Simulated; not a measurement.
CN, charge +1, singlet, at a GFN2-xTB geometry (a state made from the parent by changing its charge); LC-WPBE/6-31G.

The program was given this input:
Input:
```yaml
crystal:
  periodic: [false, false, false]
  atoms:
    - {symbol: C, position_ang: [-0.00000000, -0.00000000, -0.59337256]}
    - {symbol: N, position_ang: [0.00000000, 0.00000000, 0.50860505]}
basis:
  gaussian:
    orbitals: 6-31G
hamiltonian:
  xc: lc_wpbe
total_charge: 1
```

Output, abridged:

```
Functional definition: LC-wPBE
259 factors; integrals over basis functions are off by at most 1.8e-4 eV
85 factors; integrals over basis functions are off by at most 1.4e-5 eV
mean field evaluation 1: about -2490.9670 eV, gradient 7.8e1 eV
mean field evaluation 2: about -2432.6477 eV, gradient 1.7e2 eV
mean field evaluation 4: about -2503.7602 eV, gradient 1.2e0 eV
mean field evaluation 8: about -2503.7621 eV, gradient 1.6e-1 eV
mean field evaluation 16: about -2503.7622 eV, gradient 2.9e-5 eV
a density is far from that of the atoms, so the factors are made again for it
278 factors; integrals over basis functions are off by at most 3.1e-5 eV
87 factors; integrals over basis functions are off by at most 8.9e-6 eV
mean field -2503.76217232 eV, -92.0115627219 hartree, gradient 2.1e-5 eV, S^2 0.000000; 0 other end points of the search recorded, 0 dependent functions left out
reference -2503.76217232 eV, -92.0115627220 hartree; 6, 6 occupied and 12, 12 virtual orbitals, 278 factors
Total energy: -2503.76217232 eV, -92.0115627220 hartree
```
